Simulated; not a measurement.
Results of a calculation; reference values are marked as such.
Problem. Coulomb parameter of the 5f shell of the curium ion Cm3+ in the model configuration [Rn] 5f5.5 7p1.5, as a second difference U = [E(n + 1) + E(n - 1) - 2 E(n)] / (1)^2 with all orbitals relaxed. "Bare": the charge of the atom changes with n. "Screened": the 7p shell takes up the change at fixed total charge, which measures U(5f,5f) + U(7p,7p) - 2 U(5f,7p). Code: a radial shooting solver on a logarithmic mesh with Libxc functionals. Model: scalar-relativistic Kohn-Sham, r2SCAN, spin-unpolarised, spherical densities, finite nucleus; meta-GGA in the generalised Kohn-Sham scheme; Fermi nuclear charge, rms radius 5.8153 fm. Estimate both.

Solution. U(bare) = 15.512 eV, U(screened by 7p) = 5.867 eV, against the Slater integral F0(5f,5f) = 21.844 eV with frozen orbitals.

Timing: 5 timed runs behind this took 0.22 s of wall time each, on one thread (processor not recorded).
